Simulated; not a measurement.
Relaxation of [HfI3]+ (intended: SMILES [I][Hf+]([I])[I]; all coordinates scaled by 0.88). Method: PBE0/def2-TZVP with def2 ECPs, restricted as run.

Input:
```yaml
crystal:
  periodic: [false, false, false]
  atoms:
    - { symbol: Hf, position_ang: [0.0023, -0.0009, 0.0149] }
    - { symbol: I, position_ang: [-1.8993, -1.4567, -0.2484] }
    - { symbol: I, position_ang: [-0.0431, 2.1697, -1.0261] }
    - { symbol: I, position_ang: [1.9402, -0.7122, 1.2596] }
basis:
  gaussian: { orbitals: def2-TZVP }
hamiltonian:
  xc: pbe0
total_charge: 1
magnetization:
  spin_polarized: false
relax:
  f_tol: 0.004
  max_steps: 150
  escape_saddle: false
```

Output:

```
[...]
integrals: 0.16 GiB planned
1647 factors; their error is unknown
mean field: 1.40 GiB planned
mean field evaluation 1: about -25604.0510 eV, gradient 3.3e1 eV
mean field evaluation 2: about -25601.2165 eV, gradient 5.1e1 eV
mean field evaluation 4: about -25605.9034 eV, gradient 8.3e-1 eV
mean field evaluation 8: about -25606.7226 eV, gradient 7.4e-2 eV
mean field evaluation 16: about -25606.7226 eV, gradient 2.7e-5 eV
mean field -25606.72259863 eV, -941.0296986396 hartree, gradient 2.7e-5 eV, S^2 0.000000; 0 other end points of the search recorded, 0 dependent functions left out
the calculation of the forces begins
reference -25606.72262736 eV, -941.0296996956 hartree; 43, 43 occupied and 147, 147 virtual orbitals, 1647 factors
relax step   1: F+E_penalty+E_count = -25606.72259863 eV  Δ(F+E_penalty+E_count) = +0.000e0 eV  max|allowed force component| = 4.399e0 eV/Å  Δτ_max = 0.0000 Å  (27 SCF iters, accepted)
these checks for a lower state are left out or cut short: starts, cluster_reference, orbital_swaps, neighbouring_geometries, increment
integrals: 0.15 GiB planned
1647 factors; their error is unknown
mean field: 1.38 GiB planned
mean field -25608.10180141 eV, -941.0803834069 hartree, gradient 9.0e-6 eV, S^2 0.000000; 0 other end points of the search recorded, 0 dependent functions left out
the calculation of the forces begins
reference -25608.10183056 eV, -941.0803844782 hartree; 43, 43 occupied and 147, 147 virtual orbitals, 1647 factors
relax step   2: F+E_penalty+E_count = -25608.10180141 eV  Δ(F+E_penalty+E_count) = -1.379e0 eV  max|allowed force component| = 2.751e-1 eV/Å  Δτ_max = 0.1965 Å  (36 SCF iters, accepted)
these checks for a lower state are left out or cut short: starts, cluster_reference, orbital_swaps, neighbouring_geometries, increment
integrals: 0.15 GiB planned
1647 factors; their error is unknown
mean field: 1.38 GiB planned
mean field -25608.11106441 eV, -941.0807238161 hartree, gradient 1.6e-5 eV, S^2 0.000000; 0 other end points of the search recorded, 0 dependent functions left out
the calculation of the forces begins
reference -25608.11109360 eV, -941.0807248887 hartree; 43, 43 occupied and 147, 147 virtual orbitals, 1647 factors
relax step   3: F+E_penalty+E_count = -25608.11106441 eV  Δ(F+E_penalty+E_count) = -9.263e-3 eV  max|allowed force component| = 6.218e-2 eV/Å  Δτ_max = 0.0254 Å  (34 SCF iters, accepted)
these checks for a lower state are left out or cut short: starts, cluster_reference, orbital_swaps, neighbouring_geometries, increment
integrals: 0.15 GiB planned
1647 factors; their error is unknown
mean field: 1.37 GiB planned
mean field evaluation 32: about -25606.8872 eV, gradient 8.1e1 eV
mean field -25608.13144819 eV, -941.0814729062 hartree, gradient 6.0e-6 eV, S^2 0.000000; 0 other end points of the search recorded, 0 dependent functions left out
the calculation of the forces begins
reference -25608.13147743 eV, -941.0814739808 hartree; 43, 43 occupied and 147, 147 virtual orbitals, 1647 factors
relax step   4: F+E_penalty+E_count = -25608.13144819 eV  Δ(F+E_penalty+E_count) = -2.038e-2 eV  max|allowed force component| = 1.570e-1 eV/Å  Δτ_max = 0.2000 Å  (44 SCF iters, accepted)
these checks for a lower state are left out or cut short: starts, cluster_reference, orbital_swaps, neighbouring_geometries, increment
integrals: 0.15 GiB planned
1647 factors; their error is unknown
mean field: 1.37 GiB planned
mean field -25608.17818903 eV, -941.0831906004 hartree, gradient 6.4e-6 eV, S^2 0.000000; 0 other end points of the search recorded, 0 dependent functions left out
the calculation of the forces begins
reference -25608.17821833 eV, -941.0831916771 hartree; 43, 43 occupied and 147, 147 virtual orbitals, 1647 factors
relax step   5: F+E_penalty+E_count = -25608.17818903 eV  Δ(F+E_penalty+E_count) = -4.674e-2 eV  max|allowed force component| = 9.474e-2 eV/Å  Δτ_max = 0.2000 Å  (44 SCF iters, accepted)
these checks for a lower state are left out or cut short: starts, cluster_reference, orbital_swaps, neighbouring_geometries, increment
integrals: 0.15 GiB planned
1647 factors; their error is unknown
mean field: 1.39 GiB planned
mean field -25608.20398920 eV, -941.0841387389 hartree, gradient 7.5e-6 eV, S^2 0.000000; 0 other end points of the search recorded, 0 dependent functions left out
the calculation of the forces begins
reference -25608.20401858 eV, -941.0841398187 hartree; 43, 43 occupied and 147, 147 virtual orbitals, 1647 factors
relax step   6: F+E_penalty+E_count = -25608.20398920 eV  Δ(F+E_penalty+E_count) = -2.580e-2 eV  max|allowed force component| = 7.191e-2 eV/Å  Δτ_max = 0.2000 Å  (43 SCF iters, accepted)
these checks for a lower state are left out or cut short: starts, cluster_reference, orbital_swaps, neighbouring_geometries, increment
integrals: 0.15 GiB planned
1647 factors; their error is unknown
mean field: 1.38 GiB planned
mean field evaluation 64: about -25608.2049 eV, gradient 1.4e-5 eV
mean field -25608.20493060 eV, -941.0841733348 hartree, gradient 1.4e-5 eV, S^2 0.000000; 0 other end points of the search recorded, 0 dependent functions left out
the calculation of the forces begins
reference -25608.20495998 eV, -941.0841744147 hartree; 43, 43 occupied and 147, 147 virtual orbitals, 1647 factors
relax step   7: F+E_penalty+E_count = -25608.20493060 eV  Δ(F+E_penalty+E_count) = -9.414e-4 eV  max|allowed force component| = 4.133e-3 eV/Å  Δτ_max = 0.0147 Å  (34 SCF iters, accepted)
these checks for a lower state are left out or cut short: starts, cluster_reference, orbital_swaps, neighbouring_geometries, increment
integrals: 0.15 GiB planned
1647 factors; their error is unknown
mean field: 1.37 GiB planned
mean field -25608.20493267 eV, -941.0841734109 hartree, gradient 6.9e-6 eV, S^2 0.000000; 0 other end points of the search recorded, 0 dependent functions left out
the calculation of the forces begins
reference -25608.20496205 eV, -941.0841744907 hartree; 43, 43 occupied and 147, 147 virtual orbitals, 1647 factors
relax step   8: F+E_penalty+E_count = -25608.20493267 eV  Δ(F+E_penalty+E_count) = -2.069e-6 eV  max|allowed force component| = 3.011e-4 eV/Å  Δτ_max = 0.0007 Å  (35 SCF iters, accepted)
integrals: 0.15 GiB planned
1647 factors; their error is unknown
mean field: 1.37 GiB planned
mean field -25608.20493267 eV, -941.0841734109 hartree, gradient 6.7e-6 eV, S^2 0.000000; 1 other end points of the search recorded, 0 dependent functions left out
the calculation of the forces begins
reference -25608.20496205 eV, -941.0841744907 hartree; 43, 43 occupied and 147, 147 virtual orbitals, 1647 factors
Total energy: -25608.20496205 eV, -941.0841744907 hartree
Atom 0 at    -0.243034     0.232505     0.504659 Å, force    -0.000127     0.000079     0.000219 eV/Å
Atom 1 at    -1.874058    -1.593747    -0.411184 Å, force    -0.000225    -0.000248    -0.000092 eV/Å
Atom 2 at     0.046675     2.173833    -1.222046 Å, force     0.000051     0.000295    -0.000222 eV/Å
Atom 3 at     2.070517    -0.812691     1.128572 Å, force     0.000301    -0.000127     0.000095 eV/Å
Dipole moment:    -0.250022     0.239196     0.519144 e Å
```

Vibrations at the relaxed geometry, end of the output:

```
these checks for a lower state are left out or cut short: stability, starts, cluster_reference, orbital_swaps, neighbouring_geometries, increment
integrals: 0.15 GiB planned
1647 factors; their error is unknown
mean field: 1.38 GiB planned
mean field -25608.20492952 eV, -941.0841732950 hartree, gradient 1.0e-6 eV, S^2 0.000000; 0 other end points of the search recorded, 0 dependent functions left out
the calculation of the forces begins
reference -25608.20495890 eV, -941.0841743749 hartree; 43, 43 occupied and 147, 147 virtual orbitals, 1647 factors
Total energy: -25608.20496213 eV, -941.0841744936 hartree
Atom 0 at    -0.243034     0.232505     0.504659 Å, force     0.000118     0.000123     0.000313 eV/Å
Atom 1 at    -1.874058    -1.593747    -0.411184 Å, force    -0.000266    -0.000236    -0.000175 eV/Å
Atom 2 at     0.046675     2.173833    -1.222046 Å, force    -0.000077     0.000268    -0.000271 eV/Å
Atom 3 at     2.070517    -0.812691     1.128572 Å, force     0.000224    -0.000156     0.000133 eV/Å
Dipole moment:    -0.250022     0.239196     0.519146 e Å
Vibrations: 44.28 52.92 52.94 201.69 242.67 242.68 cm⁻¹, zero-point energy 0.051899 eV
```

Outcome: the intended bonds are there; minimum. Spin–orbit coupling is left out, which matters for heavy atoms. Bonds are judged by distance (1.2 times the sum of covalent radii, 1.32 for bridging hydrogen, 1.5 where pieces are held stiffly; atoms across a flat four-ring of two O, N, S or halogen bridges, and doubly bridged s-block atoms, are not joined).
